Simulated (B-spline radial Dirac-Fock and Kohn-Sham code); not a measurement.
# Ionisation of each subshell: Rn¹²⁺

System: the Rn¹²⁺ ion, configuration [Xe] 4f14 5d6; nuclear rms radius 5.6915 fm (A = 222).

The computed values come from a radial finite-basis atomic code: Dirac-Fock (average of configuration) total-energy differences with a finite nucleus, the Breit interaction including its frequency dependence, and self-energy and vacuum-polarisation corrections. Electron correlation is not included. Energies are counted from the vacuum level.

All terms are in eV, carry their sign (relaxation lowers the binding energy) and add up to the binding energy; ⟨r⟩ is the mean radius of the orbital in the initial state.

```
  subshell  −ε (Koopmans)  relaxation    Breit  self-energy  vacuum polarisation  binding energy  ⟨r⟩ (bohr)
    K (1s)        99290.1      -92.46  -380.03      -261.12                59.33         98615.9       0.015
   L1 (2s)        18408.5      -53.08   -45.52       -40.84                 8.84         18277.9       0.062
L2 (2p1/2)        17688.5      -58.39   -75.26        -2.33                 0.78         17553.3       0.051
L3 (2p3/2)        14933.8      -53.53   -42.23        -3.58                -0.28         14834.2       0.060
   M1 (3s)         4746.9      -27.48    -8.75        -9.56                 2.04          4703.1       0.162
M2 (3p1/2)         4422.3      -28.87   -14.85        -0.77                 0.20          4378.0       0.153
M3 (3p3/2)         3791.7      -26.22    -7.73        -0.93                -0.08          3756.8       0.170
M4 (3d3/2)         3270.6      -29.61    -6.54         0.64                -0.09          3235.0       0.148
M5 (3d5/2)         3139.7      -28.70    -4.27         0.29                -0.09          3107.0       0.153
   N1 (4s)         1328.7       -9.51    -1.94        -2.47                 0.53          1315.3       0.356
N2 (4p1/2)         1184.6       -9.57    -3.36        -0.16                 0.05          1171.6       0.356
N3 (4p3/2)         1023.8       -8.20    -1.52        -0.20                -0.03          1013.9       0.389
N4 (4d3/2)          790.3       -8.39    -1.04         0.18                -0.03           781.0       0.391
N5 (4d5/2)          760.0       -7.96    -0.51         0.10                -0.03           751.6       0.401
N6 (4f5/2)          454.2       -8.31     0.04         0.14                -0.02           446.1       0.400
N7 (4f7/2)          446.9       -8.09     0.27         0.11                -0.02           439.2       0.406
   O1 (5s)          422.8       -1.57    -0.43        -0.58                 0.13           420.4       0.760
O2 (5p1/2)          366.1       -1.46    -0.70        -0.03                 0.01           363.9       0.794
O3 (5p3/2)          329.8       -1.15    -0.29        -0.03                -0.01           328.4       0.861
 O4,5 (5d)          243.7       -0.83    -0.09         0.03                -0.01           242.9       0.981
```

For the deepest level, K (1s), the Breit terms make up -0.385 % of the binding energy, QED -0.205 % and orbital relaxation -0.094 %.

Going to the tabulated ground configuration of the next ion removes an electron from O4,5 (5d), computed at 242.9 eV. NIST lists 240 ± 3 eV as the ionisation energy of this species (theoretical), -2.85 eV from the computed value, within the stated uncertainty.
